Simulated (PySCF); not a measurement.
## Bonding in `C[C@@H](C[AsH2])C1CC1`

Species: C₆H₁₃As.
Atom-mapped SMILES: `[CH3:1][C@@H:2]([CH2:3][AsH2:4])[CH:5]1[CH2:6][CH2:7]1` (hydrogens: H8, H9, H10 on C1; H11 on C2; H12, H13 on C3; H14, H15 on As4; H16 on C5; H17, H18 on C6; H19, H20 on C7)

Cartesian coordinates in Å at the PBE0-D3(BJ)/def2-SVP level; atoms count from 1:
```
atom  x, y, z in Å
C1     0.2090   -1.6179   -0.9398
C2     0.1870   -0.3601   -0.0778
C3     1.3080    0.6178   -0.4314
As4    3.1295   -0.1184   -0.1454
C5    -1.1547    0.3349   -0.1774
C6    -1.6538    1.1934    0.9443
C7    -2.3109   -0.1272    0.6567
H8     0.0678   -1.3616   -2.0028
H9    -0.6016   -2.3037   -0.6514
H10    1.1626   -2.1615   -0.8536
H11    0.3172   -0.6628    0.9791
H12    1.1946    1.5475    0.1436
H13    1.2473    0.8847   -1.5005
H14    3.0580   -0.0665    1.3805
H15    3.8327    1.2347   -0.2137
H16   -1.3977    0.6757   -1.1917
H17   -1.0317    1.2676    1.8417
H18   -2.1973    2.1098    0.7008
H19   -2.1314   -0.9477    1.3583
H20   -3.3111   -0.1274    0.2161
```

Bond orders from the PBE0/pcSseg-1 density (PySCF). Isolated species at its PBE0-D3(BJ)/def2-SVP geometry (one conformer only). The calculation is non-relativistic, for arsenic too.

(1) Where do the orders between heavy atoms depart from those drawn in the SMILES?

(2) Give the Mayer order of every bond, beside its length.

Results:

(1) The largest departure is 0.044, at C5–C6 (drawn single, 0.956) and C7–C5 (drawn single, 0.957).

(2) 
```csv
bond,drawn as,length (Å),Mayer order
C1–C2,single,1.525,1.028
C2–C3,single,1.529,0.992
C3–As4,single,1.985,1.010
C2–C5,single,1.514,0.987
C5–C6,single,1.498,0.956
C6–C7,single,1.503,0.982
C7–C5,single,1.499,0.957
C1–H8,single,1.103,0.961
C1–H9,single,1.100,0.965
C1–H10,single,1.101,0.956
C2–H11,single,1.107,0.934
C3–H12,single,1.099,0.941
C3–H13,single,1.104,0.932
As4–H14,single,1.528,0.950
As4–H15,single,1.526,0.951
C5–H16,single,1.097,0.946
C6–H17,single,1.094,0.951
C6–H18,single,1.093,0.954
C7–H19,single,1.094,0.950
C7–H20,single,1.093,0.953
```

By pair of heavy elements: C–C: lowest C5–C6 and C7–C5 (0.956, 1.498 Å), highest C1–C2 (1.028, 1.525 Å); in 10 of the 15 pairs the longer bond (by over 0.003 Å) has the higher order (by 0.02 or more). Bonds named together lie within 0.004.

Question: Sum the orders of all bonds at each heavy atom with more than one neighbour and set the sums beside the valence in the SMILES.

Answer: C1 3.910 (drawn 4), C2 3.941 (drawn 4), C3 3.875 (drawn 4), As4 2.911 (drawn 3), C5 3.846 (drawn 4), C6 3.843 (drawn 4), C7 3.842 (drawn 4). Orders between atoms that aren't bonded are not in these sums.

For a closed shell the Mayer order of atoms A and B is Σ (PS)μν (PS)νμ over the basis functions μ on A and ν on B, with P the density and S the overlap matrix.

The PBE0/pcSseg-1 NMR shielding run behind this (20 atoms in its input) took 38 s (wall time) on one thread of Arm Neoverse V2, with a peak memory of 1.1 GiB. The host was shared, so the time is rough.
